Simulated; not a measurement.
All-electron atom: Ba V in [Kr] 4d10 5s2 5p4 (the NIST ground configuration).

Method: scalar-relativistic Kohn-Sham, LDA (Slater exchange, Perdew-Zunger correlation), spin-polarised, spherical densities, finite nucleus; open shells are filled with parallel spins first (spin-orbit coupling, left out, can overturn this in heavy ions); Fermi nuclear charge, rms radius 4.8378 fm; computed with a radial shooting solver on a logarithmic mesh with Libxc functionals.

Energy parts (hartree):
| part | energy |
|---|---|
| total | -8125.3115 |
| kinetic | 8575.0313 |
| electron-nucleus | -19590.7254 |
| Hartree | 3080.3346 |
| exchange-correlation | -189.9520 |

Orbitals (lengths in bohr, moments of r in powers of bohr; <r^-3> diverges for s and p1/2; r(90%) holds 90 % of the orbital's charge):
orbital,occ.,eigenvalue (hartree),<r^-3>,<1/r>,r(90%),<r^2>
1s up,1,-1369.209,-,60.64,0.0461,0.0008899
1s down,1,-1369.204,-,60.64,0.0461,0.0008899
2s up,1,-217.7155,-,13.95,0.170,0.01423
2s down,1,-217.7126,-,13.95,0.170,0.01423
2p up,3,-195.5012,7019,13.27,0.157,0.01130
2p down,3,-195.4970,7019,13.27,0.157,0.01130
3s up,1,-47.10874,-,5.036,0.429,0.09767
3s down,1,-47.10427,-,5.036,0.429,0.09767
3p up,3,-39.98401,1380,4.780,0.435,0.09765
3p down,3,-39.97913,1380,4.780,0.435,0.09764
3d up,5,-29.60243,189.8,4.534,0.418,0.08397
3d down,5,-29.59783,189.8,4.534,0.418,0.08397
4s up,1,-10.40765,-,2.088,0.969,0.5125
4s down,1,-10.39835,-,2.088,0.969,0.5121
4p up,3,-8.10449,291.2,1.923,1.04,0.5819
4p down,3,-8.09433,291.4,1.924,1.04,0.5810
4d up,5,-4.75687,32.22,1.660,1.20,0.7401
4d down,5,-4.74316,32.34,1.663,1.20,0.7361
5s up,1,-2.61776,-,0.8417,2.24,2.760
5s down,1,-2.56229,-,0.8439,2.24,2.759
5p up,3,-2.01739,47.87,0.7379,2.54,3.518
5p down,1,-1.96137,47.76,0.7363,2.56,3.547

The highest occupied level is 5p down at -53.372 eV. The density falls to 0.001 e/bohr^3 at r = 3.38 bohr. Spin moment in Bohr magnetons: 2. For comparison, the ionisation energy in NIST's Atomic Spectra Database is 58 eV (theoretical). In exact Kohn-Sham theory the highest level is minus the ionisation energy, but local and semilocal functionals leave it too shallow, through self-interaction and a potential that decays too fast; potentials with the right tail come closer. The electron density at the nucleus is 3.33e+05 e/bohr^3 (large components only).

Run on one thread of a shared host, so times are rough (Arm Neoverse V2): 0.19 s of CPU time, 0.19 s wall, 14 iterations on 2189 mesh points.
